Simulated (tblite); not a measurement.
C9H7OP.
Structure used (GFN2-xTB), in Å, numbered top down from 1:
```xyz
18
C9H7OP angstrom
C     -2.9328    2.1176    1.1332
C     -2.2473    1.2009    0.7702
C     -1.4375    0.1212    0.3432
C     -2.0424   -1.1061    0.0501
C     -1.3430   -2.2109   -0.3707
P      0.3770   -2.3130   -0.6197
C      0.8175   -0.6694   -0.1822
C      2.2741   -0.4704   -0.3130
C      2.8594    0.8759    0.0203
O      2.9581   -1.4011   -0.6867
C     -0.0632    0.3167    0.2275
H     -3.5351    2.9169    1.4472
H     -3.1171   -1.1727    0.1661
H     -1.9028   -3.1156   -0.5728
H      3.9348    0.8492   -0.1357
H      2.6518    1.1259    1.0590
H      2.4213    1.6423   -0.6162
H      0.3185    1.2988    0.4742
```

Computed with GFN2-xTB (tblite): harmonic, unscaled wavenumbers at the GFN2-xTB geometry, gas phase. Against measured fundamentals such values can be off by several per cent, at times by over 20. One conformer, not necessarily the lowest.

Harmonic wavenumbers (cm⁻¹): 34.7, 101.8, 103.6, 112.1, 175.4, 188.1, 255.5, 303.8, 331.8, 378.4, 407.6, 432.1, 450.6, 565.4, 570.8, 589.2, 614.1, 657.6, 669.9, 763.5, 794.8, 816.5, 867.8, 918.2, 921.3, 963.0, 987.6, 1028.8, 1188.0, 1193.0, 1241.6, 1269.8, 1365.1, 1371.7, 1379.9, 1451.7, 1459.1, 1463.5, 1555.3, 1700.3, 2252.4, 3021.9, 3025.6, 3042.4, 3054.8, 3055.3, 3061.9, 3396.1.

A = 1597, B = 720.6, C = 498.1 MHz; mass 162.023 u (most abundant isotopes); point group Cs, symmetry number 1.

**Question.** Zero-point energy?

**Answer.** ½Σν̃ = 27777 cm⁻¹ = 79.42 kcal/mol.

**Question.** Entropy at 350 K, 1 bar (ideal gas, RRHO, classical rotation)?

**Answer.** Translation 41.98, rotation 31.18, vibration 38.34: S = 111.5 cal/(mol K).

**Question.** And Cp and H(350 K) − H(0)?

**Answer.** Cp = 47.64 cal/(mol K), of which vibrations give 39.69 (their classical limit is 48 R = 95.4); H(350 K) − H(0) = 9.87 kcal/mol without the zero-point energy, 7.09 from vibrations.

**Question.** What must be added to the electronic energy to get the Gibbs energy at 350 K and 1 bar?

**Answer.** ZPE + [H(350 K) − H(0)] − T·S = 79.42 + 9.87 − 39.03 = 50.26 kcal/mol.

**Question.** Which modes carry the vibrational entropy at 350 K?

**Answer.** 34.7 cm⁻¹: 5.86; 101.8 cm⁻¹: 3.73; 103.6 cm⁻¹: 3.70; 112.1 cm⁻¹: 3.54; 175.4 cm⁻¹: 2.68; 188.1 cm⁻¹: 2.55 cal/(mol K); the other 42 give 16.28 together.

Hindered rotation and anharmonicity are outside this model. Other conformers, if any are populated, would add a mixing term that is left out.

Cost: the GFN2-xTB harmonic vibrations run behind this (18 atoms in its input) took 0.85 s of wall time on one thread of Intel Xeon Platinum 8488C. The host was shared with other jobs.
